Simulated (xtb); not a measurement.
HfI4, singlet, at a GFN2-xTB geometry (such geometries of metal compounds can be far from the true shape); GFN2-xTB with ALPB(water) in xtb 6.7.1.

Starting point, a job that works:

The xtb input:
```
$ xtb mol.xyz --gfn 2 --chrg 0 --uhf 0 --alpb water --json

# file mol.xyz
5

Hf    -0.00000000     0.00000000    -0.00000000
I      2.15787916    -0.67548443    -1.60777706
I      0.88007107     0.43252268     2.59539358
I     -1.18880847     2.31130827    -0.97069936
I     -1.84914175    -2.06834653    -0.01691715
```

It converges to -17.03802 Eh.

Edit:
```diff
-I     -1.84914175    -2.06834653    -0.01691715
+I    -1.84914175   -2.06834653
```

Problem. What does the program do after this edit?

Solution. The z coordinate of atom 5 was lost. The program stops before any SCF cycle: `-1- Error: Could not parse coordinates from xyz file`.

Edit:
```diff
-$ xtb mol.xyz --gfn 2 --chrg 0 --uhf 0 --alpb water --json
+$ xtb mol.xyz --gfn 2 --chrg 0 --uhf 1 --alpb water --json
```

Problem. What happens when this is run?

Solution. --uhf was given the multiplicity, not the number of unpaired electrons. The program accepts it and gives the same energy as the correct input, -17.03802 Eh, so here the slip does no harm.

Edit:
```diff
-I      2.15787916    -0.67548443    -1.60777706
-I      0.88007107     0.43252268     2.59539358
-I     -1.18880847     2.31130827    -0.97069936
-I     -1.84914175    -2.06834653    -0.01691715
+I     4.07780062   -1.27648057   -3.03825831
+I     1.66309329    0.81734941    4.90458305
+I    -2.24652242    4.36773962   -1.83435594
+I    -3.49437147   -3.90860847   -0.03196878
```

Problem. What does the program do after this edit?

Solution. Coordinates in bohr were typed where the program reads ångström. The run doesn't converge: `-1- scf: Self consistent charge iterator did not converge`.

Edit:
```diff
-$ xtb mol.xyz --gfn 2 --chrg 0 --uhf 0 --alpb water --json
+$ xtb mol.xyz --gfn 2 --chrg 0 --uhf 0 --alpb water --charge=0 --json
```

Problem. Predict the outcome of the edited job.

Solution. An option is misspelt. The program ignores the option; the run is otherwise unchanged.
